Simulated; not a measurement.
C₃H₁₈Al₃N₃⁺, that is (H2Al-mu-NHMe)3 with one electron fewer. The state is a doublet with charge 1. Geometry PBE-D4/def2-SVP, that of the neutral singlet; atoms count from 1.

```xyz
27

Al   -0.173   -2.067   -0.596
H     1.254   -2.769   -0.829
H    -1.554   -2.834   -0.911
N    -0.178   -0.373   -1.611
C     0.187   -0.638   -3.030
Al    0.970    1.047   -0.875
H     0.914    2.306   -1.878
H     2.369    0.373   -0.448
N     0.064    1.557    0.811
C    -0.581    2.900    0.768
Al   -1.257    0.241    1.456
H    -1.532    0.529    3.016
H    -2.448    0.247    0.370
N    -0.299   -1.469    1.289
C     0.977   -1.511    2.054
H    -1.156   -0.036   -1.586
H    -0.458   -1.422   -3.483
H     1.234   -1.000   -3.076
H     0.112    0.279   -3.652
H     0.814    1.596    1.520
H    -1.387    2.896    0.008
H     0.138    3.695    0.486
H    -1.037    3.166    1.746
H    -0.945   -2.153    1.719
H     1.734   -0.886    1.539
H     0.847   -1.133    3.092
H     1.391   -2.539    2.101
```

**Question.** Estimate the Mulliken populations from the PBE0/def2-TZVP orbitals of the program.

**Answer.** 
```
atom  charge (e)  spin (α − β)
 Al1        0.28          0.07
  H2        0.00          0.14
  H3        0.01          0.18
  N4       -0.31          0.03
  C5       -0.38          0.00
 Al6        0.23          0.05
  H7        0.00          0.18
  H8       -0.02          0.09
  N9       -0.32          0.00
 C10       -0.37          0.00
Al11        0.21          0.04
 H12       -0.01          0.12
 H13       -0.05          0.08
 N14       -0.31          0.00
 C15       -0.36          0.00
 H16        0.26          0.00
 H17        0.18          0.00
 H18        0.19          0.00
 H19        0.18          0.01
 H20        0.26          0.00
 H21        0.17          0.00
 H22        0.18          0.00
 H23        0.18          0.00
 H24        0.26          0.00
 H25        0.16          0.00
 H26        0.18          0.00
 H27        0.18          0.00
```
Mulliken values and Mayer orders depend strongly on the basis.

**Question.** Where does the spin sit?

**Answer.** Summed by element: Al 0.15, H 0.81, N 0.03, C 0.00, of 1 unpaired in all. Largest on single atoms: H3 0.18, H7 0.18, H2 0.14.

**Question.** And the Mayer bond orders between bonded heavy atoms (over 0.3)?

**Answer.** Al1–N4 0.72 (1.97 Å); Al1–N14 0.75 (1.98 Å); N4–C5 0.95 (1.49 Å); N4–Al6 0.73 (1.97 Å); Al6–N9 0.75 (1.98 Å); N9–C10 0.95 (1.49 Å); N9–Al11 0.72 (1.97 Å); Al11–N14 0.74 (1.97 Å); N14–C15 0.94 (1.49 Å).
